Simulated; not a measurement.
The europium ion Eu2+, 61 electrons, occupied as [Xe] 4f7.

Method: scalar-relativistic Kohn-Sham, RPBE, spin-polarised, spherical densities, finite nucleus; open shells are filled with parallel spins first (spin-orbit coupling, left out, can overturn this in heavy ions); Fermi nuclear charge, rms radius 5.1115 fm; computed with a radial shooting solver on a logarithmic mesh with Libxc functionals.

Energy parts (eV):
total: -295063.68
kinetic: 316071.01
electron-nucleus: -718386.13
Hartree: 113850.40
exchange-correlation: -6598.95

Orbitals (lengths in bohr, moments of r in powers of bohr; <r^-3> diverges for s and p1/2; r(max) is where P^2 peaks):
orbital	occ.	eigenvalue (eV)	r(max)	<r>	<r^2>	<r^-3>
1s up	1	-48377.15	0.01420	0.02232	0.0006792	-
1s down	1	-48377.15	0.01420	0.02232	0.0006792	-
2s up	1	-7954.652	0.08055	0.09511	0.01068	-
2s down	1	-7954.622	0.08055	0.09511	0.01068	-
2p up	3	-7088.574	0.06513	0.08389	0.008591	10780
2p down	3	-7088.554	0.06513	0.08389	0.008591	10780
3s up	1	-1760.936	0.2289	0.2496	0.07119	-
3s down	1	-1758.649	0.2288	0.2494	0.07107	-
3p up	3	-1491.361	0.2245	0.2481	0.07135	2243
3p down	3	-1489.082	0.2244	0.2479	0.07119	2249
3d up	5	-1130.839	0.1839	0.2261	0.06009	303.7
3d down	5	-1129.099	0.1837	0.2258	0.05991	304.4
4s up	1	-361.8890	0.5275	0.5663	0.3619	-
4s down	1	-356.3065	0.5273	0.5661	0.3617	-
4p up	3	-273.2643	0.5507	0.5997	0.4091	495.9
4p down	3	-267.6848	0.5504	0.5996	0.4089	495.4
4d up	5	-149.8074	0.5736	0.6546	0.4973	55.79
4d down	5	-144.2142	0.5732	0.6551	0.4985	55.66
5s up	1	-59.2735	1.230	1.371	2.114	-
5s down	1	-56.0457	1.246	1.397	2.196	-
5p up	3	-38.0412	1.396	1.603	2.914	66.70
5p down	3	-35.6657	1.423	1.645	3.071	61.25
4f up	7	-17.5839	0.5931	0.9374	1.176	6.939
6s up	0	-14.2553	3.216	3.510	13.71	-
5d up	0	-13.9433	1.964	2.504	7.328	3.310
6s down	0	-13.6666	3.262	3.560	14.11	-
5d down	0	-12.9781	2.049	2.614	7.972	2.828
4f down	0	-12.7230	0.5962	1.029	1.500	6.426

The highest occupied level is 4f up at -17.584 eV. The spin density at the nucleus is 2.06 e/bohr^3 (1s 0.01, 2s -0.69, 3s -14.68, 4s 1.48, 5s 15.93). Spin moment in Bohr magnetons: 7. The electron density at the nucleus is 6.06e+05 e/bohr^3 (large components only). Summed over all electrons, <r^2> = 39.90 bohr^2, which gives a Langevin (diamagnetic) susceptibility term of -31.6 x 10^-6 cm^3/mol. For comparison, the ionisation energy in NIST's Atomic Spectra Database is 24.84 eV (semi-empirical). In exact Kohn-Sham theory the highest level is minus the ionisation energy, but local and semilocal functionals leave it too shallow, through self-interaction and a potential that decays too fast; potentials with the right tail come closer.

Time and hardware: the run behind this took 0.21 s on one thread (processor not recorded).
